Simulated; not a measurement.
Species: Cf3+. Configuration: [Rn] 5f9 (the NIST ground configuration).

All-electron calculation, non-relativistic Kohn-Sham, exchange-only LDA, spin-polarised, spherical densities, point nucleus; open shells are filled with parallel spins first (spin-orbit coupling, left out, can overturn this in heavy ions); relativity is left out, which matters for an element this heavy. Program: a radial shooting solver on a logarithmic mesh with Libxc functionals.

Energy parts (eV):
total: -810879.46
kinetic: 810879.46
electron-nucleus: -1922251.03
Hartree: 313039.80
exchange: -12547.69

Orbitals (lengths in bohr, moments of r in powers of bohr):
[
 {"orbital": "1s down", "occ.": "1", "eigenvalue (eV)": "-114507.3", "<1/r>": "97.40"},
 {"orbital": "1s up", "occ.": "1", "eigenvalue (eV)": "-114507.3", "<1/r>": "97.40"},
 {"orbital": "2s up", "occ.": "1", "eigenvalue (eV)": "-20138.75", "<1/r>": "23.16"},
 {"orbital": "2s down", "occ.": "1", "eigenvalue (eV)": "-20138.64", "<1/r>": "23.16"},
 {"orbital": "2p up", "occ.": "3", "eigenvalue (eV)": "-19532.07", "<1/r>": "23.22"},
 {"orbital": "2p down", "occ.": "3", "eigenvalue (eV)": "-19532.00", "<1/r>": "23.22"},
 {"orbital": "3s up", "occ.": "1", "eigenvalue (eV)": "-5198.191", "<1/r>": "9.170"},
 {"orbital": "3s down", "occ.": "1", "eigenvalue (eV)": "-5197.261", "<1/r>": "9.171"},
 {"orbital": "3p up", "occ.": "3", "eigenvalue (eV)": "-4896.183", "<1/r>": "9.142"},
 {"orbital": "3p down", "occ.": "3", "eigenvalue (eV)": "-4895.316", "<1/r>": "9.142"},
 {"orbital": "3d up", "occ.": "5", "eigenvalue (eV)": "-4330.014", "<1/r>": "9.102"},
 {"orbital": "3d down", "occ.": "5", "eigenvalue (eV)": "-4329.344", "<1/r>": "9.103"},
 {"orbital": "4s up", "occ.": "1", "eigenvalue (eV)": "-1370.500", "<1/r>": "4.204"},
 {"orbital": "4s down", "occ.": "1", "eigenvalue (eV)": "-1369.962", "<1/r>": "4.205"},
 {"orbital": "4p up", "occ.": "3", "eigenvalue (eV)": "-1227.868", "<1/r>": "4.133"},
 {"orbital": "4p down", "occ.": "3", "eigenvalue (eV)": "-1227.311", "<1/r>": "4.134"},
 {"orbital": "4d up", "occ.": "5", "eigenvalue (eV)": "-960.5257", "<1/r>": "3.994"},
 {"orbital": "4d down", "occ.": "5", "eigenvalue (eV)": "-959.9129", "<1/r>": "3.995"},
 {"orbital": "4f up", "occ.": "7", "eigenvalue (eV)": "-587.2784", "<1/r>": "3.782"},
 {"orbital": "4f down", "occ.": "7", "eigenvalue (eV)": "-586.4527", "<1/r>": "3.782"},
 {"orbital": "5s up", "occ.": "1", "eigenvalue (eV)": "-319.7820", "<1/r>": "1.996"},
 {"orbital": "5s down", "occ.": "1", "eigenvalue (eV)": "-316.5267", "<1/r>": "2.000"},
 {"orbital": "5p up", "occ.": "3", "eigenvalue (eV)": "-262.2076", "<1/r>": "1.908"},
 {"orbital": "5p down", "occ.": "3", "eigenvalue (eV)": "-258.8524", "<1/r>": "1.912"},
 {"orbital": "5d up", "occ.": "5", "eigenvalue (eV)": "-160.1505", "<1/r>": "1.711"},
 {"orbital": "5d down", "occ.": "5", "eigenvalue (eV)": "-156.6241", "<1/r>": "1.714"},
 {"orbital": "6s up", "occ.": "1", "eigenvalue (eV)": "-63.9571", "<1/r>": "0.8519"},
 {"orbital": "6s down", "occ.": "1", "eigenvalue (eV)": "-61.7615", "<1/r>": "0.8388"},
 {"orbital": "6p up", "occ.": "3", "eigenvalue (eV)": "-47.4964", "<1/r>": "0.7600"},
 {"orbital": "6p down", "occ.": "3", "eigenvalue (eV)": "-45.7320", "<1/r>": "0.7447"},
 {"orbital": "5f up", "occ.": "7", "eigenvalue (eV)": "-40.5545", "<1/r>": "1.260"},
 {"orbital": "5f down", "occ.": "2", "eigenvalue (eV)": "-37.1684", "<1/r>": "1.249"},
 {"orbital": "6d up", "occ.": "0", "eigenvalue (eV)": "-23.7972", "<1/r>": "0.5521"},
 {"orbital": "6d down", "occ.": "0", "eigenvalue (eV)": "-22.9747", "<1/r>": "0.5348"},
 {"orbital": "7s up", "occ.": "0", "eigenvalue (eV)": "-19.6490", "<1/r>": "0.3672"},
 {"orbital": "7s down", "occ.": "0", "eigenvalue (eV)": "-19.3815", "<1/r>": "0.3632"},
 {"orbital": "7p up", "occ.": "0", "eigenvalue (eV)": "-15.5267", "<1/r>": "0.3199"},
 {"orbital": "7p down", "occ.": "0", "eigenvalue (eV)": "-15.3237", "<1/r>": "0.3166"},
 {"orbital": "6f up", "occ.": "0", "eigenvalue (eV)": "-8.7741", "<1/r>": "0.2505"},
 {"orbital": "6f down", "occ.": "0", "eigenvalue (eV)": "-8.7242", "<1/r>": "0.2478"}
]

The highest occupied level is 5f down at -37.168 eV. The electron density at the nucleus is 6.799e+05 e/bohr^3. Summed over all electrons, <r^2> = 51.77 bohr^2, which gives a Langevin (diamagnetic) susceptibility term of -41 x 10^-6 cm^3/mol. Virial ratio -V/T = 2.00000. The spin density at the nucleus is -0.199 e/bohr^3 (1s 0.001, 2s -0.481, 3s -0.649, 4s -0.466, 5s -3.018, 6s 4.413).

Timing: the run behind this needed 0.37 s (wall time) on one thread (processor not recorded).
